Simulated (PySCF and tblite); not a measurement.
Results of a calculation; reference values are marked as such.
System: C₅H₁₃NSi, numbered as in [CH3:1][N:2]1[CH2:3][CH2:4][SiH2:5][CH2:6][CH2:7]1.

Motion: pyramidal inversion at N2. GFN2-xTB gives an electronic barrier of 5.8 kcal/mol and a reaction energy of 1.1 kcal/mol.

Question: What does CAM-B3LYP/pcSseg-1 + D3(BJ) give on GFN2-xTB geometries?

Answer: A barrier of 4.5 kcal/mol, 1.3 below the tight-binding barrier (from unrounded values), a reaction energy of -1.2 kcal/mol and, with GFN2-xTB thermal terms, ΔG‡(298 K) = 3.2 kcal/mol and k = 6×10¹⁰ s⁻¹ (2 equivalent paths).

Programs: tblite and PySCF.

Run time: the calculation behind this (20 atoms in its input) needed 2.2 min of wall time on one thread of Arm Neoverse V1, with a peak memory of 1 GiB. The host was shared, so the time is rough.
